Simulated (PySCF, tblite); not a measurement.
Isomers of C3H12OSi2, one GFN2-xTB conformer each. Single-point energies are computed at PBE0/pcSseg-1 (PySCF, gas phase, no added dispersion term), electronic only.

| SMILES | GFN2-xTB relative energy (kJ/mol) |
| --- | --- |
| CCC[SiH2][SiH2]O | 2.2 |
| CC[SiH2]C[SiH2]O | 0.0 |

Conformers: `[CH3:1][CH2:2][CH2:3][SiH2:4][SiH2:5][OH:6]` with C1–C2–C3–Si4 60°, C2–C3–Si4–Si5 -89°, C3–Si4–Si5–O6 -170°, Si4–Si5–O6–H -59°; `[CH3:1][CH2:2][SiH2:3][CH2:4][SiH2:5][OH:6]` with C1–C2–Si3–C4 -58°, C2–Si3–C4–Si5 -59°, Si3–C4–Si5–O6 53°, C4–Si5–O6–H 47°.

Problem. What does PBE0/pcSseg-1 give for the same structures?

Solution. 
```tsv
SMILES	PBE0/pcSseg-1 E (Eh)	PBE0/pcSseg-1 (kJ/mol)	GFN2-xTB (kJ/mol)	point group
CC[SiH2]C[SiH2]O	-775.28100	0.0	0.0	C1
CCC[SiH2][SiH2]O	-775.25988	55.5	2.2	C1
```

Both levels put the same isomer lowest. As drawn, the higher has an Si–Si bond, which the lower lacks.

Problem. Which frontier levels, dipoles and rotational constants go with these structures?

Solution. 
```csv
SMILES,"HOMO (eV, PBE0/pcSseg-1)",LUMO (eV),dipole (D),"A, B, C (MHz)"
CC[SiH2]C[SiH2]O,-8.18,0.55,1.71,"2900, 1434, 1118"
CCC[SiH2][SiH2]O,-7.68,-0.43,1.59,"4014, 1075, 928.7"
```

Problem. What happens when harmonic zero-point energies from GFN2-xTB frequencies are added?

Solution. 
```json
{"SMILES": "CC[SiH2]C[SiH2]O", "ZPE (kJ/mol)": "362.8", "electronic (kJ/mol)": "0.0", "with ZPE (kJ/mol)": "0.0"}
{"SMILES": "CCC[SiH2][SiH2]O", "ZPE (kJ/mol)": "365.9", "electronic (kJ/mol)": "55.5", "with ZPE (kJ/mol)": "58.5"}
```

The zero-point energies span 3.1 kJ/mol. The order is unchanged.

Wall times with 18 atoms in the input: PBE0/pcSseg-1 NMR shielding in PySCF (2 runs), 47 to 58 s each. They ran on one thread of Arm Neoverse N1. The times give a sense of scale. The hosts were shared with other jobs.
